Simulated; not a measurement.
Program: an electronic-structure code.

Input:

```yaml
crystal:
  periodic: [false, false, false]
  atoms:
    - { symbol: B, position_ang: [-0.005671, 0.457191, -0.227825] }
    - { symbol: H, position_ang: [-0.001419, 0.629823, 0.968761] }
    - { symbol: Cl, position_ang: [1.510415, 0.404168, -1.099163] }
    - { symbol: Cl, position_ang: [-1.529498, 0.327869, -1.077401] }
    - { symbol: Br, position_ang: [0.088179, -2.888453, 1.207433] }
    - { symbol: H, position_ang: [0.073994, -2.015896, 2.347396] }
basis:
  gaussian: { orbitals: def2-SVP }
hamiltonian:
  xc: pbe
neb:
  order_check: false
  images: 0
  f_tol: 0.05
  max_iterations: 8
  climbing: true
  final_atoms:
    - { symbol: B, position_ang: [0.02020908, -0.71750119, -0.75020233] }
    - { symbol: H, position_ang: [0.01588244, 0.35383453, 2.49382251] }
    - { symbol: Cl, position_ang: [1.51392243, 0.17018674, -0.97318442] }
    - { symbol: Cl, position_ang: [-1.51933834, 0.09401085, -0.95068811] }
    - { symbol: Br, position_ang: [0.0702995, -2.57894603, -0.29990539] }
    - { symbol: H, position_ang: [0.03502488, -0.4068829, 2.59935873] }
  initial_path:
    images:
      - { positions_ang: [[-0.005671, 0.457191, -0.227825], [-0.001419, 0.629823, 0.968761], [1.510415, 0.404168, -1.099163], [-1.529498, 0.327869, -1.077401], [0.088179, -2.888453, 1.207433], [0.073994, -2.015896, 2.347396]] }
      - { positions_ang: [[-0.00292711, 0.16134192, -0.06228438], [8.74e-05, 0.17859876, 1.36245229], [1.57533367, 0.17016118, -0.973839], [-1.58569729, 0.14039951, -0.9634112], [0.09721412, -2.45090302, 0.84955093], [0.0519892, -1.28489635, 1.90673237]] }
      - { positions_ang: [[0.00569958, -0.23022214, -0.23641016], [0.00585455, 0.0866026, 1.87080612], [1.57650281, 0.09216743, -0.93184614], [-1.58231073, 0.06244679, -0.92117358], [0.09125429, -2.34773403, 0.3471048], [0.0389995, -0.74855865, 1.99071995]] }
      - { positions_ang: [[0.02020908, -0.71750119, -0.75020233], [0.01588244, 0.35383453, 2.49382251], [1.51392243, 0.17018674, -0.97318442], [-1.51933834, 0.09401085, -0.95068811], [0.0702995, -2.57894603, -0.29990539], [0.03502488, -0.4068829, 2.59935873]] }
```

Run as:

```bash
$ dft run input.yaml --threads 2 --pin off --max-ram 3072MiB --backend cpu --events-out ev --progress --plain --runs-dir out
```

Problem. What does the program answer?

Solution. The input was rejected before any iteration.

```
Error: 2 input errors — fix all and re-run
  1. invalid value for `neb.images`: must be ≥ 1; got 0
  2. invalid value for `neb.initial_path`: its number of entries is 4 where neb.images is 0 — a listed band holds both endpoints and every movable image in path order, neb.images + 2 = 2 entries, and is never re-spaced: set neb.images to 2, or list 2 entries
```

The PBE/def2-SVP path search behind this (6 atoms in its input) lasted 0.02 s of wall time on 2 threads of Arm Neoverse V2. The host was shared, so the time is rough. The program was a development build.
